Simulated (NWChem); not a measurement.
Molecule: C$_{2}$H$_{4}$O$_{3}$Si; SMILES O=CC1O[SiH2]O1

```xyz
10

O      0.0026    -2.7550     0.0000
C      0.4008    -1.6160     0.0000
C     -0.5251    -0.4024     0.0000
O     -0.2122     0.4577    -1.1119
Si     0.2063     1.6621     0.0000
O     -0.2122     0.4577     1.1119
H      1.4820    -1.3559     0.0000
H     -1.5763    -0.7084     0.0000
H     -0.6615     2.8651     0.0000
H      1.6333     2.0671     0.0000
```
Atoms are numbered in this order, from 1.

Results from NWChem. Pople sets run with spherical d functions. Coordinates come from a B3LYP/6-31G* (spherical d) optimisation. B3LYP is NWChem's, with the RPA form of VWN correlation. Level: B3LYP/6-31G* with SMD (1 M gas to 1 M solution), gas-phase geometry. Reactions with the solvent are ignored.

For solvent toluene:

```
Quantity                                     Result
-------------------------------------------  ------
cavity-dispersion-structure term (kcal/mol)    -1.8
dipole in solution (D)                         3.39
```

What are these values for solvent water?

The cavity-dispersion-structure term (kcal/mol) is 3.6 and the dipole in solution (D) comes out as 3.91.
